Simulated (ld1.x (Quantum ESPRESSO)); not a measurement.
## PBE RRKJ dataset for thorium, scalar-relativistic all-electron reference.

Th (Z = 90), norm-conserving RRKJ (Kleinman–Bylander form), made with ld1.x (Quantum ESPRESSO) 7.5 (PBE, scalar-relativistic). Core [Xe] 4f14 5d10 6s2, reference 5f0 6p6 6d2 7s0 7p0 (charge +2). Waves: 7s (bound, empty): rc 3.05 bohr; 6p (bound): rc 2.30 bohr; 5f (bound, empty): rc 2.05 bohr; 6d (bound): rc 2.55 bohr. Local part: the d channel. Core correction: none.

All-electron outer shells of the reference configuration (PBE, scalar-relativistic, ld1.x):

```csv
shell,level (eV),outermost node (bohr),outermost maximum (bohr)
5d,-103.88,0.44,0.83
6s,-58.80,0.81,1.42
6p,-36.16,0.92,1.67
5f,-16.62,0.46,1.15
7s,-14.99,1.80,3.28
6d,-14.90,1.12,2.31
7p,-10.27,2.21,4.16
```

Problem. Is a potential produced?

Solution. No. ld1.x (Quantum ESPRESSO) 7.5 stopped with "compute_chi: n is too large": the Bessel-function wave could not be built (negative determinant in compute_phi), and the routine for χ then failed on it.

Run time: the run behind this lasted 0.81 s of wall time on one thread (processor not recorded).
